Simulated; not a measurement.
One change: `C[SiH2]C(=N)N` becomes `N=C(N)O`.

PBE0-D4/def2-TZVP geometries, multiplicity 1. Each molecule was computed in one conformer, which needn't be the lowest.

```
                                          property  `C[SiH2]C(=N)N`
               HOMO energy (B3LYP/def2-TZVPP) / eV            -6.84
size of the dipole moment (ωB97M-V/def2-TZVPP) / D             2.63
                HOMO energy (PBE0/def2-TZVPP) / eV            -7.06
  size of the dipole moment (B3LYP/def2-TZVPP) / D             2.63
             LUMO energy (ωB97M-V/def2-TZVPP) / eV             2.06
             HOMO–LUMO gap (B3LYP/def2-TZVPP) / eV             6.77
```

Task: Give the same properties after the change, and the shifts. (Estimate.)

Result: Computed: 
| property | `N=C(N)O` | shift |
| --- | --- | --- |
| HOMO energy (B3LYP/def2-TZVPP) / eV | -6.81 | 0.03 |
| size of the dipole moment (ωB97M-V/def2-TZVPP) / D | 1.90 | -0.73 |
| HOMO energy (PBE0/def2-TZVPP) / eV | -7.03 | 0.03 |
| size of the dipole moment (B3LYP/def2-TZVPP) / D | 1.87 | -0.76 |
| LUMO energy (ωB97M-V/def2-TZVPP) / eV | 2.04 | -0.02 |
| HOMO–LUMO gap (B3LYP/def2-TZVPP) / eV | 7.02 | 0.25 |

Dipoles are sizes alone; their direction can turn.

B3LYP here is the variant with VWN-RPA as its local correlation; programs differ in this.

Positive LUMOs are unbound, so they and the gaps depend on the basis.

Wall-clock times of runs on species here (8 to 13 atoms): PBE0-D4/def2-TZVPP single point (2 runs), 2 to 3.1 s each on 2 to 4 threads; B97M-V/def2-TZVPP single point, 6.5 s on 2 threads; PBE0-D4/def2-TZVP relaxation (2 runs), 18 to 44 s each on 2 to 4 threads; PBE0-D4/def2-TZVP vibrational analysis, 64 s on 2 threads. They ran on Arm Neoverse V1 or Arm Neoverse V2. The hosts were shared with other jobs. The program was a development build.
